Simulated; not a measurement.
One change: `BC(F)CO` becomes `BC(F)C[SiH3]`.

PBE0-D4/def2-TZVP geometries, multiplicity 1. Each molecule was computed in one conformer, which needn't be the lowest. `BC(F)CO` holds a close contact that its SMILES doesn't draw: O···B 1.75 Å.

```tsv
property	`BC(F)CO`
HOMO energy (PBE/def2-TZVPP) / eV	-6.40
zero-point energy (PBE0-D4/def2-TZVP) / kJ/mol	223.8
LUMO energy (PBE0/def2-TZVPP) / eV	-0.17
LUMO energy (B3LYP/def2-TZVPP) / eV	-0.51
ideal-gas entropy at 298 K and 1 bar (rigid rotor, harmonic PBE0-D4/def2-TZVP) / J/(mol·K)	304
HOMO–LUMO gap (PBE0/def2-TZVPP) / eV	7.74
```

Q: Give the same properties after the change, and the shifts. (Estimate.)

A: the program gave:
```json
{"property": "HOMO energy (PBE/def2-TZVPP) / eV", "`BC(F)C[SiH3]`": "-6.99", "shift": "-0.59"}
{"property": "zero-point energy (PBE0-D4/def2-TZVP) / kJ/mol", "`BC(F)C[SiH3]`": "244.7", "shift": "20.9"}
{"property": "LUMO energy (PBE0/def2-TZVPP) / eV", "`BC(F)C[SiH3]`": "-1.37", "shift": "-1.20"}
{"property": "LUMO energy (B3LYP/def2-TZVPP) / eV", "`BC(F)C[SiH3]`": "-1.59", "shift": "-1.08"}
{"property": "ideal-gas entropy at 298 K and 1 bar (rigid rotor, harmonic PBE0-D4/def2-TZVP) / J/(mol·K)", "`BC(F)C[SiH3]`": "352", "shift": "48"}
{"property": "HOMO–LUMO gap (PBE0/def2-TZVPP) / eV", "`BC(F)C[SiH3]`": "7.02", "shift": "-0.72"}
```

With PBE0 the HOMO falls by 0.49 eV and the LUMO falls by 1.20 eV, so the gap narrows by about 0.71 eV. PBE moves the HOMO by -0.59 eV and ωB97M-V by -0.41 eV. The zero-point energy changes by 20.9 kJ/mol with +6 modes. Modes under 60 cm⁻¹, often nearly free rotors, make the harmonic entropy too high.

Positive LUMOs are unbound, so they and the gaps depend on the basis.

B3LYP here is the variant with VWN-RPA as its local correlation; programs differ in this.

Wall-clock times of runs on species here (11 to 13 atoms): PBE0-D4/def2-TZVPP single point (2 runs), 2.5 to 6.5 s each; B97M-V/def2-TZVPP single point (2 runs), 9 to 19 s each; wB97M-V/def2-TZVPP single point (2 runs), 10 to 21 s each; PBE0-D4/def2-TZVP relaxation (2 runs), 28 to 96 s each; PBE0-D4/def2-TZVP vibrational analysis (2 runs), 2.1 to 5.4 min each. They ran on 4 threads of Arm Neoverse V1 (where recorded). Some hosts were shared, so the times are rough. The program was a development build.
